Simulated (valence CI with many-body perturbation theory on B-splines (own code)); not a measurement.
## Which ion has this spectrum?

A relativistic CI+MBPT calculation for an atom or ion with 23 electrons gives these levels (Ry):

```tsv
J	Parity	E	g
5/2	even	0.000	1.20
5/2	even	23.412	1.29
11/2	even	24.457	1.07
7/2	even	24.519	1.15
3/2	even	24.888	1.08
9/2	even	25.278	1.11
5/2	even	25.845	1.10
7/2	even	26.274	1.04
1/2	even	26.604	1.66
3/2	even	28.670	0.80
5/2	even	47.849	1.33
11/2	even	48.629	1.08
7/2	even	48.799	1.20
9/2	even	48.931	1.13
```

The energies are calculated, and their last digits are not significant.

Q: Which is it?
A. Md78+
B. Lr80+
C. Sg83+
D. Db82+

A: B. Lr80+, ground level (3d3/2^4 3d5/2) J=5/2.

Time and hardware: the run behind this took 38 s (wall time) on one thread of Intel Xeon at 2.3 GHz. The host was shared with other jobs.
